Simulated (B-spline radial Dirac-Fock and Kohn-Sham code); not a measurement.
# Kohn-Sham estimates against Dirac-Fock for the levels of Fm

System: atomic fermium, [Rn] 5f11 7s2 7p1 (not the ground configuration).

The density-functional columns are spherical, spin-unpolarised Dirac-Kohn-Sham results without Breit or QED terms: −ε is minus the orbital energy of the initial state and ΔSCF the difference of two total energies. The reference in the last column comes from Dirac-Fock (average of configuration) total-energy differences with a finite nucleus, the Breit interaction including its frequency dependence, and self-energy and vacuum-polarisation corrections. All numbers are from a radial B-spline solver, in eV; a selection of levels is shown. For the 1s level of heavy atoms much of the gap between ΔSCF and the reference is the Breit and QED part, -991.4 eV here; for other levels the error of the functional can be larger.

```csv
level,LDA −ε,LDA ΔSCF,Dirac-Fock
K,142043.5,142931.0,141932.4
L1,27416.3,27587.5,27598.0
L2,26564.5,26793.5,26654.5
L3,20724.6,20890.4,20879.9
M1,7104.5,7154.4,7228.7
M2,6704.0,6759.0,6799.0
M3,5329.4,5374.2,5429.0
M4,4694.7,4749.9,4768.4
M5,4430.4,4482.3,4508.1
N1,1898.3,1918.9,1972.5
N2,1711.1,1732.0,1773.0
N3,1337.7,1355.8,1398.1
N4,1040.7,1059.2,1085.3
N5,974.4,992.2,1018.7
O1,442.1,451.8,470.8
O2,364.3,373.9,387.0
O3,266.9,275.5,291.6
O4,152.7,160.9,167.1
O5,138.3,146.2,152.8
"O6,7",12.27,18.77,16.03
P1,66.54,72.57,75.68
P2,43.03,48.69,47.94
P3,27.51,32.55,31.75
Q1,6.42,9.29,7.62
"Q2,3",2.11,4.12,3.71
```

Values without a named source are computed, but for edge energies of neutral atoms, which are taken from tables.
